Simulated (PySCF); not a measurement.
As₂, triplet, geometry from GFN2-xTB (a higher spin typed on purpose: for a closed-shell molecule this is an excited state).

Input for PySCF:
```python
from pyscf import gto, scf, dft

mol = gto.M(
    atom='''
As   -0.00000000   -0.00000000   -1.12716632
As    0.00000000    0.00000000    1.12716632
''',
    basis='def2-tzvp',
    spin=2,
    verbose=4,
)

mf = dft.UKS(mol)
mf.xc = 'b3lyp'
mf = mf.density_fit(auxbasis='def2-universal-jkfit')
mf.kernel()
mf.analyze()
```

What does this run give for the HOMO energy, nuclear repulsion energy, <S^2>, dipole moment, total energy, number of basis functions?


```yaml
HOMO energy: -5.18 eV
nuclear_repulsion_energy: 255.6295 Eh
"<S^2>": 2.005
dipole_moment: 0.00 D
total_energy: -4471.775066 Ha
number_of_basis_functions: 96
```

These values belong to the state on which the SCF converged, which isn't shown to be the lowest.
